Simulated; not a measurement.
Spin polarisation of the 5f6 shell in the plutonium ion Pu+. Start: [Rn] 5f(up 3, down 3) 7s(up 0.5, down 0.5); electrons of 5f are moved from spin down to spin up, other shells keep equal spins. All-electron calculation, scalar-relativistic Kohn-Sham, r2SCAN, spin-polarised, spherical densities, finite nucleus; meta-GGA in the generalised Kohn-Sham scheme; Fermi nuclear charge, rms radius of each element as measured or else 0.836 A^(1/3) + 0.57 fm. Program: a radial shooting solver on a logarithmic mesh with Libxc functionals.

moment (Bohr magnetons),E - E(0) (eV),e(5f up) (eV),e(5f down) (eV),7s down minus up (eV)
0,0.000,-7.917,-7.917,0.000
1,-0.174,-8.246,-7.552,0.096
2,-0.695,-8.538,-7.148,0.193
3,-1.565,-8.793,-6.704,0.290
4,-2.786,-9.009,-6.216,0.389
5,-4.362,-9.184,-5.679,0.496
6,-6.295,-9.316,-5.095,0.619

At moment 6 the spin-polarisation energy is -6.295 eV and the 5f exchange splitting 4.221 eV, that is 0.703 eV per Bohr magneton; E = -I m^2/4 would give I = 0.699 eV.

Time and hardware: 7 timed runs behind this took 0.36 to 0.37 s of wall time each (median 0.36 s), on one thread (processor not recorded).
